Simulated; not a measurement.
Pu38+, configuration [Kr] 4d10 4f10. Calculated with a radial shooting solver on a logarithmic mesh with Libxc functionals: non-relativistic Kohn-Sham, TPSS, spin-polarised, spherical densities, point nucleus; open shells are filled with parallel spins first (spin-orbit coupling, left out, can overturn this in heavy ions); meta-GGA in the generalised Kohn-Sham scheme; relativity is left out, which matters for an element this heavy.

Unscreened Slater integrals over Kohn-Sham orbitals (hartree). They are taken over the spin-up orbitals.

integral     value
F0(4f,4f)   2.9275
F2(4f,4f)   1.5540
F4(4f,4f)   1.0149
F6(4f,4f)  0.74277
F0(4f,4d)   2.7800
F2(4f,4d)   1.3859
F4(4f,4d)  0.89853
G1(4f,4d)   1.4270
G3(4f,4d)  0.98097
G5(4f,4d)  0.71960
F0(4f,4p)   2.7351
F2(4f,4p)   1.3643
G2(4f,4p)   1.0472
G4(4f,4p)  0.77393
F0(4d,4d)   2.6964
F2(4d,4d)   1.3831
F4(4d,4d)  0.93988
F0(4d,4p)   2.6560
F2(4d,4p)   1.3679
G1(4d,4p)   1.6726
G3(4d,4p)   1.0777
F0(4p,4p)   2.6254
F2(4p,4p)   1.3786

Derived for the open shells (J is the average intra-shell exchange parameter used in DFT+U). 4f: F4/F2 = 0.653, F6/F2 = 0.478, J = (286 F2 + 195 F4 + 250 F6)/6435 = 0.1287 hartree.

The calculation behind this took 0.17 s of wall time on one thread (processor not recorded).
